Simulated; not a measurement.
A set of 12 reactions (substitution), with CCSD(T)/CBS values in kJ/mol:

```csv
reaction,ΔE
`CCS(=O)(=O)CC` + `[OH][Ga]([SH])[O][SiH3]` → `C[O][Ga]([SH])[O][SiH3]` + `CCS(C)(=O)=O`,66.8
`[CH3][GeH2][TeH]` + `C=CC(=O)O` → `C=CC(=O)OC` + `[GeH3][TeH]`,78.3
`CB(C)S` + `CSS` → `CSSC` + `CBS`,42.7
`CCC(O)CC` + `OCF` → `COCF` + `CCC(C)O`,41.6
`CC(=N)N` + HBr → `N=C(N)Br` + CH₄,23.0
`N/C=C(\N)C=O` + `OC(F)[SiH3]` → `O=COC(F)[SiH3]` + `N/C=C\N`,-2.0
`CB(C)S` + `NBBr` → `CNBBr` + `CBS`,75.7
`[CH3][Al]1[CH2][CH2]1` + `O=CO` → `COC=O` + `[CH2]1[CH2][AlH]1`,86.9
`N=C(O)[SiH2][SeH]` + `[NH2][AlH2]` → `N=C(O)[NH][AlH2]` + `[SiH3][SeH]`,-11.9
`BCC[SiH3]` + `OB(O)O` → `OB(O)OC[SiH3]` + `BC`,70.5
`BCC[SiH3]` + `N[SiH3]` → `BCN[SiH3]` + `C[SiH3]`,26.6
`C=C[SiH](Cl)Br` + `OCO` → `C=COCO` + `Cl[SiH2]Br`,72.7
```

Gas-phase electronic energies from the program, PBE0-D4/def2-TZVP geometries. CBS: MP2 limit from def2 TZ/QZ plus the TZ coupled-cluster correction, frozen cores. This one scheme is used for every species. Double bonds are as drawn, so ΔE can hold a change between cis and trans. Functionals use def2-TZVPP. B3LYP here is the variant with VWN-RPA as its local correlation; programs differ in this. def2 core potentials past Kr. For Br, Ga, Ge, Se, Te outer-core shells are correlated without core-valence functions, which leaves a few kJ/mol of doubt a bond. Scalar relativity is left out up to krypton. Each species was taken in one conformer, which may not be the lowest.

Problem. Give the mean, mean absolute and largest difference (level minus CCSD(T)/CBS, kJ/mol) for: PBE-D4, B3LYP-D4, ωB97X-V, ωB97M-V, B2PLYP, r2SCAN, PBE0, B3LYP, HF/def2-TZVPP, MP2/def2-TZVPP, CCSD(T)/def2-TZVPP, HF/def2-QZVPP, HF/CBS(def2), CCSD/CBS(def2). (Best estimate.)

Solution. The calculation gave: 
```
             level   mean  mean absolute  largest
            PBE-D4   -3.4            5.7    -13.6
          B3LYP-D4   -5.4            7.0    -11.2
           ωB97X-V   -5.4            5.8    -10.7
           ωB97M-V   -2.2            3.6     -6.1
            B2PLYP   -4.2            5.0     -8.0
            r2SCAN   -3.6            5.9    -12.7
              PBE0   -3.0            5.2    -11.1
             B3LYP   -7.0            8.4    -13.5
     HF/def2-TZVPP   -9.9           11.6    -22.3
    MP2/def2-TZVPP    2.1            3.5      7.0
CCSD(T)/def2-TZVPP   -1.7            1.9     -3.6
     HF/def2-QZVPP  -10.3           12.2    -22.3
      HF/CBS(def2)  -10.3           12.3    -22.3
    CCSD/CBS(def2)   -0.4            1.3      3.7
```

The largest T1 diagnostic in the set is 0.016, for `O=CO` (customary mark 0.02).

CCSD(T)/CBS is a level of theory with its own doubt, and the functionals carry their triple-zeta basis error, so these figures describe this set and don't rank the functionals.

Wall-clock times of runs on species here (2 to 18 atoms): PBE-D4/def2-TZVPP single point (45 runs), 0.3 to 8 s each on 2 to 4 threads, plus one NVIDIA H100 GPU for 5 of the runs; B3LYP-D4/def2-TZVPP single point (45 runs), 0.4 to 15 s each on 2 to 4 threads, plus one NVIDIA H100 GPU for 5 of the runs; wB97X-V/def2-TZVPP single point (45 runs), 0.75 to 23 s each on 2 to 4 threads, plus one NVIDIA H100 GPU for 5 of the runs; CCSD(T)/def2-QZVPP single point (8 runs), 3.1 s to 8 min each on 2 to 4 threads, plus one NVIDIA H100 GPU for 3 of the runs; PBE0-D4/def2-TZVP relaxation (45 runs), 0.85 s to 2.3 min each on 2 to 4 threads, plus one NVIDIA H100 GPU for 5 of the runs; PBE0-D4/def2-TZVP vibrational analysis (32 runs), 1.7 s to 9.3 min each on 2 to 4 threads. They ran on various AMD EPYC, Arm Neoverse and Intel Xeon processors (where recorded). Some hosts and some GPUs were shared, and the program was a development build.
